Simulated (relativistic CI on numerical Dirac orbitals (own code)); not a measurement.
Inner-shell lines of Ts93+

Method of calculation: Dirac-Coulomb-Breit CI, KLI orbitals optimised for each configuration, QED by a radiative potential, valence Slater integrals scaled by 0.85 (own radial code, finite nucleus).

CI space (outside the closed core 2s2 2p6 3s2 3p6): 1s²3d⁶, 1s3d⁶4p. Levels of other configurations are missing.

The table holds the strongest lines. The upper levels have an inner-shell vacancy. Auger decay, open to those above the ionisation limit, is not computed, and radiative decays to configurations outside the model are missing too. Absolute energies can be off by a few tenths of a per cent, and at this charge the scaling can make term splittings too narrow, so close lines can change order. LS names give the leading component, which can be well under half, for lower levels too. Brackets number the levels in order of energy.

```
    λ (Å)               Upper            Lower   A (s⁻¹)  gA (s⁻¹)
0.0575415  1s3d⁶4p ³D°3 [156]   1s²3d⁶ ³P2 [2]  1.04e+16  7.29e+16
0.0575415  1s3d⁶4p ³F°4 [147]   1s²3d⁶ ³F4 [1]  9.18e+15  8.26e+16
0.0575412  1s3d⁶4p ³G°5 [148]   1s²3d⁶ ³F4 [1]  9.49e+15  1.04e+17
0.0575381  1s3d⁶4p ³G°5 [188]   1s²3d⁶ ³H6 [6]  5.92e+15  6.52e+16
 0.057535  1s3d⁶4p ⁵F°5 [195]   1s²3d⁶ ⁵D4 [4]  7.76e+15  8.54e+16
0.0575349  1s3d⁶4p ³G°4 [253]  1s²3d⁶ ³F3 [13]  7.04e+15  6.33e+16
0.0575348  1s3d⁶4p ³H°6 [208]   1s²3d⁶ ³G5 [7]  6.78e+15  8.82e+16
0.0575344  1s3d⁶4p ³I°7 [204]   1s²3d⁶ ³H6 [6]  8.44e+15  1.27e+17
0.0575344  1s3d⁶4p ³H°5 [248]  1s²3d⁶ ¹G4 [12]  8.28e+15  9.11e+16
0.0575343  1s3d⁶4p ³F°4 [229]  1s²3d⁶ ³D3 [10]  7.85e+15  7.06e+16
 0.057532  1s3d⁶4p ³G°5 [282]  1s²3d⁶ ¹I6 [20]  6.20e+15  6.82e+16
0.0575291  1s3d⁶4p ³G°5 [349]  1s²3d⁶ ³F4 [27]  9.29e+15  1.02e+17
0.0575287  1s3d⁶4p ³G°5 [292]  1s²3d⁶ ³H4 [17]  6.05e+15  6.66e+16
0.0575284  1s3d⁶4p ³H°6 [300]  1s²3d⁶ ³H5 [19]  6.00e+15  7.81e+16
 0.057528  1s3d⁶4p ¹K°7 [305]  1s²3d⁶ ¹I6 [20]  8.62e+15  1.29e+17
0.0575279  1s3d⁶4p ³F°4 [351]  1s²3d⁶ ³F4 [27]  7.69e+15  6.92e+16
0.0575275  1s3d⁶4p ³H°5 [331]  1s²3d⁶ ¹G4 [23]  7.63e+15  8.40e+16
0.0575267  1s3d⁶4p ¹I°6 [314]  1s²3d⁶ ¹I6 [20]  5.76e+15  7.48e+16
 0.057522  1s3d⁶4p ³G°4 [391]  1s²3d⁶ ³F3 [33]  8.19e+15  7.37e+16
0.0575217  1s3d⁶4p ³G°5 [380]  1s²3d⁶ ¹G4 [31]  7.15e+15  7.86e+16
```

Time and hardware: the run behind this took 0.56 s on one thread (processor not recorded).
